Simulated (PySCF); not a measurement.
# How methods differ on the ionisation energy of Rn(68+)

Rn(68+) [Ar] (1S) → Rn(69+) [Ne] 3s2 3p5 (2P), as a difference of total energies. All numbers are calculated (PySCF 2.14, the spin-free X2C one-electron Hamiltonian (Gaussian nucleus), in an even-tempered Gaussian basis (17 s from 21 bohr⁻², ratio 2.5; 13 p from 28 bohr⁻², ratio 2.5; 4 d from 110 bohr⁻², ratio 2.7; 4 f from 170 bohr⁻², ratio 2.7)). Correlated levels: outer shells: 1s2 frozen; virtual orbitals above 40 to 60 times the deepest correlated orbital energy dropped. The calculations carry no spin-orbit coupling.

| method | ionisation energy (eV) |
| --- | --- |
| UHF | 8485.5 |
| MP2 (outer shells) | 8486.8 |
| SCS-MP2 (outer shells) | 8486.6 |
| CCSD (outer shells) | 8486.8 |
| CCSD(T) (outer shells) | 8486.8 |

A first-order spin-orbit estimate (lowest level to lowest level, LS coupling) adds -217.7 eV.

Breit and QED terms and the two-electron picture change are absent.

For comparison: 8260 ± 50 eV (theoretical estimate listed by NIST; NIST Atomic Spectra Database, ionization energies).
